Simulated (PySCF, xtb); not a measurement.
C2H9FSi2, SMILES C[Si@@H](F)C[SiH3]. The values are those of a single conformer.

Harmonic wavenumbers (cm⁻¹) from GFN2-xTB run with xtb at its own minimum, in rising order: 39, 95, 105, 114, 175, 225, 236, 487, 514, 622, 627, 683, 710, 736, 779, 790, 793, 793, 814, 834, 861, 1022, 1143, 1378, 1451, 1482, 1486, 2229, 2248, 2287, 2292, 2969, 2988, 3032, 3043, 3050.

What does TPSSh-D3(BJ)/def2-SVP (PySCF) give at its own minimum? (An estimate is asked for; the answer gives what the named calculation found.)

38, 102, 139, 160, 201, 266, 281, 488, 548, 636, 692, 698, 748, 774, 808, 837, 893, 924, 955, 962, 970, 1022, 1077, 1288, 1394, 1447, 1452, 2245, 2252, 2265, 2270, 3029, 3030, 3088, 3121, 3129. Paired by order, the mean absolute difference is 49 cm⁻¹ and the zero-point energies are 61.7 and 63.2 kcal/mol.
